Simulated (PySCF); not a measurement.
C6H4N2. Atoms are numbered in the order given.

```xyz
12

N     -0.0077     3.2073     0.0000
C     -0.0196     2.0332     0.0000
C     -0.0230     0.6008     0.0000
C     -1.2318    -0.1307     0.0000
C     -1.1628    -1.5268     0.0000
C      0.1023    -2.1394     0.0000
N      1.2587    -1.4560     0.0000
C      1.1978    -0.1216     0.0000
H     -2.1963     0.3973     0.0000
H     -2.0780    -2.1368     0.0000
H      0.1850    -3.2409     0.0000
H      2.1550     0.4283     0.0000
```

Geometry: PBE-D3(BJ)/def2-SVP.

Computed with PySCF with PBE0/def2-TZVP.

Atomic charges (e):

```
atom  meta-Löwdin    IAO  Mulliken
----  -----------  -----  --------
N1          -0.21  -0.23     -0.02
C2           0.10   0.13     -0.23
C3          -0.05  -0.07      0.27
C4          -0.07  -0.10     -0.21
C5          -0.14  -0.17     -0.07
C6           0.02   0.01     -0.04
N7          -0.24  -0.27     -0.19
C8           0.03   0.02     -0.10
H9           0.14   0.18      0.16
H10          0.14   0.17      0.14
H11          0.13   0.16      0.14
H12          0.14   0.17      0.15
```

Computed Mayer and Wiberg (Löwdin basis) orders of the bonds:
| bond | Mayer | Wiberg |
|---|---|---|
| N1–C2 | 3.03 | 3.25 |
| C2–C3 | 0.96 | 1.26 |
| C3–C4 | 1.36 | 1.44 |
| C4–C5 | 1.48 | 1.59 |
| C5–C6 | 1.40 | 1.58 |
| C6–N7 | 1.47 | 1.77 |
| C3–C8 | 1.32 | 1.43 |
| N7–C8 | 1.52 | 1.81 |
| C4–H9 | 0.95 | 0.82 |
| C5–H10 | 0.94 | 0.83 |
| C6–H11 | 0.96 | 0.85 |
| C8–H12 | 0.97 | 0.84 |
